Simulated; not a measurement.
`[AlH2][O]CCCl`, charge 0, multiplicity 1.

Q: Give a relaxed structure at PBE0-D4/def2-TZVP. (An estimate is asked.)

A: the program gave:
```xyz
11

Al    1.6106    0.5098   -1.5855
O     0.9155    0.2297   -0.0681
C    -0.3611    0.4365    0.4602
C    -0.8932   -0.8790    0.9880
Cl   -2.4958   -0.6433    1.7238
H     0.6988    1.1226   -2.7256
H     3.1303    0.1208   -1.7292
H    -0.3092    1.1570    1.2839
H    -1.0600    0.8379   -0.2857
H    -0.2313   -1.2838    1.7523
H    -1.0046   -1.6083    0.1858
```
This is one stationary point; other conformers may exist.

Wall time of a run on this molecule: PBE0-D4/def2-TZVP vibrational analysis, 3.1 min. It ran on 4 threads of Arm Neoverse V1. Shared host; development build.
